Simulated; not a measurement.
Polarisabilities and homonuclear dispersion coefficients (atomic units). Calculated with a radial shooting solver on a logarithmic mesh with Libxc functionals: scalar-relativistic Kohn-Sham, exchange-only LDA, spin-polarised, spherical densities, finite nucleus; open shells are filled with parallel spins first (spin-orbit coupling, left out, can overturn this in heavy ions); Fermi nuclear charge, rms radius of each element as measured or else 0.836 A^(1/3) + 0.57 fm. Response by self-consistent Sternheimer equations with the Hartree and adiabatic exchange-only LDA kernel, the relativistic mass of each level held fixed and spin-orbit coupling left out. For heavy and open-shell atoms this level of theory can miss by tens of per cent. "Uncoupled" leaves out the induced potential. Quadrupole and octupole values are given only where no p, d or f shell is open.

species	configuration	alpha1 (bohr^3)	alpha1, uncoupled	alpha2 (bohr^5)	alpha3 (bohr^7)	C6	C8	recommended alpha1
Rb	[Kr] 5s1	327.9	399.0	9436	364100	4862	792400	319.8 +/- 0.3
Ra	[Rn] 7s2	244.3	445.9	8446	286600	4805	795500	246 +/- 4
Al	[Ne] 3s2 3p1	81.14	114.4	-	-	738.1	-	57.8 +/- 1
Pr	[Xe] 4f3 6s2	218.9	355.3	-	-	3827	-	216 +/- 20
Rh3+	[Kr] 4d6	5.003	7.355	-	-	23.18	-	-
Ho+	[Xe] 4f11 6s1	65.78	105.3	-	-	535.6	-	-
U+	[Rn] 5f3 7s2	81.46	165.9	-	-	-	-	-
Tb2+	[Xe] 4f9	11.25	30.84	-	-	50.67	-	-

Recommended values: Schwerdtfeger and Nagle, table of static dipole polarisabilities (2023 update), measured or computed.

Cost: 8 timed runs behind this took 0.99 to 4.4 s of wall time each (median 3.1 s), on one thread (processor not recorded).
